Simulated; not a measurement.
The gradient vanishes at this geometry of MoH5.

```xyz
6

Mo     0.0000     0.0000     0.2893
H      0.0000     0.0000     1.9893
H      1.4027     0.0000    -0.5697
H      0.0000     1.4027    -0.5697
H     -1.4027     0.0000    -0.5697
H      0.0000    -1.4027    -0.5697
```
Charge 0, spin multiplicity 2.

Task: Is this stationary point a minimum or a saddle point for MP2/def2-TZVP with def2 ECPs, unrestricted, no frozen orbitals? Give the evidence from the Hessian.

Result: Saddle of order 2, 116i, 116i cm⁻¹. Modes (cm⁻¹): 116i, 116i, 717, 890, 890, 912, 975, 1981, 2082, 2189, 2189, 2292. The lowest imaginary mode moves mainly H4, H6. Stepping along it and relaxing lowers the energy by 0.75 kcal/mol: the bonds are kept, in a shape that is five-coordinate with largest angles of 120° and 120° (that point against this one: sorted bond angles differing by up to 31°), and the point group is then C2v (first-order saddle, 259i cm⁻¹). Further pushes lead 4.57 kcal/mol lower still, to a minimum (same bonds, five-coordinate with largest angles of 116° and 114°; Cs). At the final point <S²> of the reference = 0.80. Spin–orbit coupling is left out, which matters for heavy atoms. The multiplicity was held at 2; other spin states were not compared, and one may lie lower.
